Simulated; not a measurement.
Values are calculated unless marked as measured or tabulated.
Ionisation ladder of mendelevium, from Md88+ to Md100+. Each ion is in the ground configuration listed by NIST, and IE = E(next ion) - E(this ion), with E = 0 for the bare nucleus. Level of theory: non-relativistic Kohn-Sham, LDA (Slater exchange, Perdew-Wang correlation), spin-unpolarised, spherical densities, point nucleus; relativity is left out, which matters for an element this heavy (a radial shooting solver on a logarithmic mesh with Libxc functionals).

| species | configuration | E (hartree) | IE, Delta-SCF (eV) | <r> HOMO (bohr) | IE, NIST (eV) | kind | error (eV) |
|---|---|---|---|---|---|---|---|
| Md88+ | [Ne] 3s2 3p1 | -20941.1359 | 12614.0 | 0.134 | 14800 | theory | -2186.0 |
| Md89+ | [Ne] 3s2 | -20477.5809 | 12961.3 | 0.142 | 15200 | theory | -2238.7 |
| Md90+ | [Ne] 3s1 | -20001.2637 | 13112.1 | 0.142 | 15400 | theory | -2287.9 |
| Md91+ | [Ne] | -19519.4012 | 30315 | 0.0517 | 31000 | theory | -684.7 |
| Md92+ | [He] 2s2 2p5 | -18405.3342 | 30771 | 0.0515 | 31500 | theory | -729.4 |
| Md93+ | [He] 2s2 2p4 | -17274.5356 | 31227 | 0.0513 | 32000 | theory | -773.2 |
| Md94+ | [He] 2s2 2p3 | -16126.9733 | 31683 | 0.0511 | 32500 | theory | -816.8 |
| Md95+ | [He] 2s2 2p2 | -14962.6388 | 32139 | 0.0509 | 39500 | theory | -7361.3 |
| Md96+ | [He] 2s2 2p1 | -13781.5630 | 32591 | 0.0507 | 40100 | theory | -7508.6 |
| Md97+ | [He] 2s2 | -12583.8497 | 33221 | 0.0603 | 41000 | theory | -7778.5 |
| Md98+ | [He] 2s1 | -11362.9830 | 33568 | 0.0602 | 41548 | theory | -7980.0 |
| Md99+ | [He] | -10129.3824 | 137112 | 0.0149 | 162066 | theory | -24953.6 |
| Md100+ | 1s1 | -5090.5935 | 138522 | 0.0149 | 164764 | theory | -26241.9 |

Reference values: NIST Atomic Spectra Database (exp. = measured, semi-emp. = semi-empirical, theory = theoretical value adopted there). The ionisation energy per charge of the ion left behind rises most, in proportion, at Md99+ ([He]), from 339.07 to 1371.1 eV. Relativity is left out here, which matters for elements this heavy. Spin polarisation and multiplet splitting are left out, so open shells lie too high by an amount that depends on their filling.

Beside tabulated values, note that spin-unpolarised runs miss the spin-polarisation part of the exchange energy of open shells.

Timing: 13 timed runs behind this needed 0.01 to 0.05 s of wall time each (median 0.03 s), on one thread (processor not recorded).
